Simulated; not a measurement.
All-electron atom: neutral flerovium in [Rn] 5f14 6d10 7s2 7p1 7d1 (a chosen configuration; the ground configuration is not known).

All-electron calculation, scalar-relativistic Kohn-Sham, SCAN, spin-polarised, spherical densities, finite nucleus; open shells are filled with parallel spins first (spin-orbit coupling, left out, can overturn this in heavy ions); meta-GGA in the generalised Kohn-Sham scheme; Fermi nuclear charge, rms radius 6.1 fm (estimated from 0.836 A^(1/3) + 0.57 fm). Program: a radial shooting solver on a logarithmic mesh with Libxc functionals.

Energy parts (eV):
| part | energy |
|---|---|
| total | -1339836.57 |
| kinetic | 1802616.83 |
| electron-nucleus | -3596399.23 |
| Hartree | 473183.94 |
| exchange-correlation | -19238.10 |

Orbitals (lengths in bohr, moments of r in powers of bohr; r(max) is where P^2 peaks):
1s up: occ. 1; eigenvalue (eV) -202022.3; <r^2> 0.0001318; <r^4> 5.537e-08; r(max) 0.005005; <1/r> 196.4
1s down: occ. 1; eigenvalue (eV) -202022.3; <r^2> 0.0001318; <r^4> 5.537e-08; r(max) 0.005005; <1/r> 196.4
2s up: occ. 1; eigenvalue (eV) -41554.58; <r^2> 0.001909; <r^4> 6.638e-06; r(max) 0.03305; <1/r> 46.37
2s down: occ. 1; eigenvalue (eV) -41554.57; <r^2> 0.001909; <r^4> 6.638e-06; r(max) 0.03305; <1/r> 46.37
2p up: occ. 3; eigenvalue (eV) -30793.78; <r^2> 0.002034; <r^4> 8.420e-06; r(max) 0.03106; <1/r> 32.17
2p down: occ. 3; eigenvalue (eV) -30793.77; <r^2> 0.002034; <r^4> 8.420e-06; r(max) 0.03106; <1/r> 32.17
3s up: occ. 1; eigenvalue (eV) -11210.94; <r^2> 0.01248; <r^4> 0.0002375; r(max) 0.09608; <1/r> 16.42
3s down: occ. 1; eigenvalue (eV) -11210.93; <r^2> 0.01248; <r^4> 0.0002375; r(max) 0.09608; <1/r> 16.42
3p up: occ. 3; eigenvalue (eV) -8342.622; <r^2> 0.01525; <r^4> 0.0003651; r(max) 0.1053; <1/r> 12.61
3p down: occ. 3; eigenvalue (eV) -8342.614; <r^2> 0.01525; <r^4> 0.0003651; r(max) 0.1053; <1/r> 12.61
3d up: occ. 5; eigenvalue (eV) -6662.732; <r^2> 0.01311; <r^4> 0.0002979; r(max) 0.08761; <1/r> 11.29
3d down: occ. 5; eigenvalue (eV) -6662.726; <r^2> 0.01311; <r^4> 0.0002979; r(max) 0.08761; <1/r> 11.29
4s up: occ. 1; eigenvalue (eV) -3245.875; <r^2> 0.05573; <r^4> 0.004421; r(max) 0.2134; <1/r> 7.148
4s down: occ. 1; eigenvalue (eV) -3245.868; <r^2> 0.05573; <r^4> 0.004421; r(max) 0.2134; <1/r> 7.148
4p up: occ. 3; eigenvalue (eV) -2317.844; <r^2> 0.07143; <r^4> 0.007364; r(max) 0.2403; <1/r> 5.749
4p down: occ. 3; eigenvalue (eV) -2317.839; <r^2> 0.07143; <r^4> 0.007364; r(max) 0.2403; <1/r> 5.749
4d up: occ. 5; eigenvalue (eV) -1676.540; <r^2> 0.07727; <r^4> 0.009011; r(max) 0.2433; <1/r> 5.125
4d down: occ. 5; eigenvalue (eV) -1676.534; <r^2> 0.07727; <r^4> 0.009011; r(max) 0.2433; <1/r> 5.125
4f up: occ. 7; eigenvalue (eV) -1091.547; <r^2> 0.06962; <r^4> 0.008116; r(max) 0.2051; <1/r> 4.753
4f down: occ. 7; eigenvalue (eV) -1091.540; <r^2> 0.06962; <r^4> 0.008116; r(max) 0.2051; <1/r> 4.753
5s up: occ. 1; eigenvalue (eV) -861.9108; <r^2> 0.2143; <r^4> 0.06341; r(max) 0.4246; <1/r> 3.380
5s down: occ. 1; eigenvalue (eV) -861.9172; <r^2> 0.2143; <r^4> 0.06343; r(max) 0.4246; <1/r> 3.380
5p up: occ. 3; eigenvalue (eV) -553.1952; <r^2> 0.2890; <r^4> 0.1168; r(max) 0.4891; <1/r> 2.749
5p down: occ. 3; eigenvalue (eV) -553.2241; <r^2> 0.2890; <r^4> 0.1169; r(max) 0.4891; <1/r> 2.749
5d up: occ. 5; eigenvalue (eV) -317.3854; <r^2> 0.3685; <r^4> 0.1975; r(max) 0.5363; <1/r> 2.356
5d down: occ. 5; eigenvalue (eV) -317.4110; <r^2> 0.3685; <r^4> 0.1976; r(max) 0.5364; <1/r> 2.356
5f up: occ. 7; eigenvalue (eV) -102.9545; <r^2> 0.5231; <r^4> 0.4486; r(max) 0.5869; <1/r> 1.928
5f down: occ. 7; eigenvalue (eV) -102.9401; <r^2> 0.5232; <r^4> 0.4494; r(max) 0.5869; <1/r> 1.928
6s up: occ. 1; eigenvalue (eV) -165.5297; <r^2> 0.8742; <r^4> 1.065; r(max) 0.8371; <1/r> 1.553
6s down: occ. 1; eigenvalue (eV) -165.6593; <r^2> 0.8766; <r^4> 1.072; r(max) 0.8372; <1/r> 1.552
6p up: occ. 3; eigenvalue (eV) -81.6454; <r^2> 1.373; <r^4> 2.711; r(max) 1.017; <1/r> 1.186
6p down: occ. 3; eigenvalue (eV) -81.9448; <r^2> 1.376; <r^4> 2.720; r(max) 1.018; <1/r> 1.184
6d up: occ. 5; eigenvalue (eV) -21.3447; <r^2> 2.740; <r^4> 12.49; r(max) 1.290; <1/r> 0.8367
6d down: occ. 5; eigenvalue (eV) -21.4108; <r^2> 2.674; <r^4> 11.65; r(max) 1.287; <1/r> 0.8436
7s up: occ. 1; eigenvalue (eV) -19.5600; <r^2> 5.300; <r^4> 42.09; r(max) 1.902; <1/r> 0.5885
7s down: occ. 1; eigenvalue (eV) -18.9959; <r^2> 5.080; <r^4> 38.21; r(max) 1.891; <1/r> 0.6027
7p up: occ. 1; eigenvalue (eV) -6.6313; <r^2> 11.79; <r^4> 225.4; r(max) 2.674; <1/r> 0.3874
7d up: occ. 1; eigenvalue (eV) -0.7092; <r^2> 100.4; <r^4> 16940; r(max) 7.705; <1/r> 0.1317

The highest occupied level is 7d up at -0.709 eV. The electron density at the nucleus is 4.885e+07 e/bohr^3 (large components only). The density falls to 0.001 e/bohr^3 at r = 4.44 bohr. Summed over all electrons, <r^2> = 175.4 bohr^2, which gives a Langevin (diamagnetic) susceptibility term of -139 x 10^-6 cm^3/mol. Spin moment in Bohr magnetons: 2. The spin density at the nucleus is -155.2 e/bohr^3 (1s -1.6, 2s 0.5, 3s 1.1, 4s 1.4, 5s 6.4, 6s 31.9, 7s -194.9).

Empty levels of this run are not shown, since the potential may be unsettled where no density lies.

Timing: the calculation behind this took 0.48 s of wall time on one thread (processor not recorded).
